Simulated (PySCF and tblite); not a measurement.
Results of a calculation; reference values are marked as such.
C₅H₄O₂, numbered as in [O:1]=[CH:2][c:3]1[cH:4][cH:5][cH:6][o:7]1.

The ensemble was built from 60 distance-geometry starts (ETKDG and KDG, MMFF94s, GFN2-xTB) and rests on GFN2-xTB geometries. Energies: B3LYP-D3(BJ)/def2-TZVP (IEF-PCM, chloroform), with GFN2-xTB thermal terms (modes under about 100 cm⁻¹ blended into free rotors). Symmetry numbers and mirror images are counted. Conformers within 3 kcal/mol (GFN2-xTB free energy) were kept, 10 at most. (PySCF 2.14, tblite 0.8.)

Torsions listed: O1–C2–C3–O7.

| conformer | shape | symmetry | E(GFN2) kcal/mol |
| --- | --- | --- | --- |
| 1 | 180° | Cs | 0.00 |
| 2 | 0° | Cs | 1.70 |

Which of these conformers is the most populated at 298.15 K, and with what share?

Conformer 2, about 60 %. The lead over the next is within the error of the method.

Give the DFT energies and free energies relative to the lowest, and all weights.


```
conformer  shape  E(DFT) kcal/mol  G(298.15 K) kcal/mol  weight %
        1   180°             0.24                  0.23      40.3
        2     0°             0.00                  0.00      59.7
```

How does its share change from 250 K to 373.15 K?

From 62 % to 58 %; the mixing entropy goes from 1.32 to 1.35 cal/(mol K).

The run behind this (11 atoms in its input) took 67 s of wall time on one thread of Arm Neoverse V1. The host was shared, so the time is rough.
